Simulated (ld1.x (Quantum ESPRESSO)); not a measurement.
# Building the TM potential for plutonium (Pu) (PBEsol, fully relativistic).

ld1.x (Quantum ESPRESSO) 7.5 input, shortened:

```
&input
   title='Pu', zed=94., rel=2, dft='PBESOL', iswitch=3,
   config='[Rn] 5f6 6d0 7s1.75 7p0.25', rel_dist='average'
 /
 &inputp
   pseudotype=2, tm=.true., lloc=-2, rcloc=2.40,
   nlcc=.false.
 /
4
6S  1  0   2.00   0.00  2.05  2.05  0.0
6P  2  1   6.00   0.00  2.00  2.00  0.0
6D  3  2   0.00   0.00  3.60  3.60  0.0
5F  4  3   6.00   0.00  1.65  1.65  0.0
 &test
   configts(1)='5f6 6s2 6p6 6d0 7s1.75 7p0.25'
 /
```

Open shells are filled in proportion to 2j + 1 (rel_dist='average').

Occupied shells without a wave of their own: 7p, 7s. They enter only through the test configuration that unscreens the potential.

All-electron outer shells of the reference configuration (PBEsol, scalar-relativistic, ld1.x):

```csv
shell,level (eV),outermost node (bohr),outermost maximum (bohr)
5p,-223.31,0.39,0.67
5d,-106.32,0.41,0.76
6s,-49.49,0.75,1.29
6p,-22.82,0.85,1.56
7s,-4.14,1.69,3.47
5f,-2.39,0.42,0.99
6d,-1.64,1.03,2.45
7p,-1.14,2.18,5.11
```

**Question.** Does the generator finish with these settings?

**Answer.** No. ld1.x (Quantum ESPRESSO) 7.5 stopped with "run_pseudo: Errors in PS-KS equation": the pseudo-atom solver did not find the valence states with the expected number of nodes, which is the usual sign of a ghost state. Before that it printed "Warning: n=4, l=3 expected 0 nodes, found 1".

Timing: the calculation behind this lasted 2 s of wall time on one thread (processor not recorded).
